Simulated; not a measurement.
Geometry optimisation, UKS PBE0-D4/def2-SVP.

Input:

```yaml
crystal:
  periodic: [false, false, false]
  atoms:
    - { symbol: B, position_ang: [0.0, 0.0, 0.0] }
    - { symbol: H, position_ang: [0.0, 0.0, 1.44] }
    - { symbol: "N", position_ang: [1.3423, 0.0, -0.775] }
    - { symbol: H, position_ang: [1.8089, -0.9179, -1.0268] }
    - { symbol: H, position_ang: [1.7937, 0.9179, -1.0532] }
    - { symbol: "N", position_ang: [-1.3423, 0.0, -0.775] }
    - { symbol: H, position_ang: [-2.0112, -0.8164, -0.6764] }
    - { symbol: H, position_ang: [-1.5914, 0.8164, -1.4036] }
    - { symbol: F, position_ang: [0.0, 0.0, 2.66] }
magnetization:
  spin_polarized: true
  initial_magnetization: 1
basis:
  gaussian: { orbitals: def2-SVP }
hamiltonian:
  xc: pbe0
  dispersion: d4
relax:
  f_tol: 0.15
  max_steps: 25
  restrain:
    - { distance: [1, 8], at: 2.12, k: 30.0 }
    - { distance: [0, 1], at: 1.19, k: 30.0 }
output:
  orbitals: {}
```

Run as:

```bash
$ dft run input.yaml --threads 2 --pin off --max-ram 3072MiB --backend cpu --events-out ev --progress --plain --runs-dir out
```

Where does it end, and by what steps?

It did not converge within its limit. The restraints hold the end off the free minimum; the threshold counts their pulls, which the force column leaves out. Restrained pairs: H2–F9 (1.22 → 2.13 Å), B1–H2 (1.44 → 1.26 Å). After 24 steps the energy has fallen by 3.567 eV (the restraints' own energy left out); H2 moved furthest, 1.72 Å.

| step | energy less start (eV) | largest force component (eV/Å) | accepted |
| --- | --- | --- | --- |
| 0 | 0.0000 | 4.201 | yes |
| 1 | -0.0036 | 2.492 | yes |
| 2 | 0.1291 | 2.609 | yes |
| 3 | -0.2780 | 1.295 | yes |
| 4 | -0.6728 | 1.088 | yes |
| 5 | -0.8890 | 2.403 | yes |
| 6 | -1.0389 | 1.196 | yes |
| 7 | -1.0720 | 1.133 | yes |
| 8 | -1.1188 | 1.104 | yes |
| 9 | -1.1965 | 1.033 | yes |
| 10 | -1.3127 | 0.987 | yes |
| 11 | -1.3985 | 1.025 | yes |
| 12 | -1.5046 | 0.912 | yes |
| 13 | -1.5764 | 0.791 | yes |
| 14 | -1.6155 | 0.848 | yes |
| 15 | -1.6345 | 0.754 | yes |
| 16 | -1.6774 | 0.691 | yes |
| 17 | -1.7132 | 0.667 | yes |
| 18 | -1.7934 | 0.974 | yes |
| 19 | -2.0580 | 2.620 | yes |
| 20 | -2.8265 | 1.880 | yes |
| 21 | -3.1076 | 2.689 | yes |
| 22 | -3.3727 | 1.535 | yes |
| 23 | -3.5224 | 1.829 | yes |
| 24 | -3.5673 | 1.601 | yes |

```xyz
9
Properties=species:S:1:pos:R:3
B -0.022 0.059 0.249
H 0.155 -1.192 0.208
N 1.228 0.407 -0.479
H 1.448 -0.109 -1.344
H 2.074 0.512 0.086
N -1.319 0.161 -0.458
H -2.161 -0.145 0.032
H -1.354 -0.136 -1.471
F -0.050 0.441 1.567
```

Time of the run: 76 s on 2 threads of Arm Neoverse V1, on a shared host, peak memory 0.19 GiB.
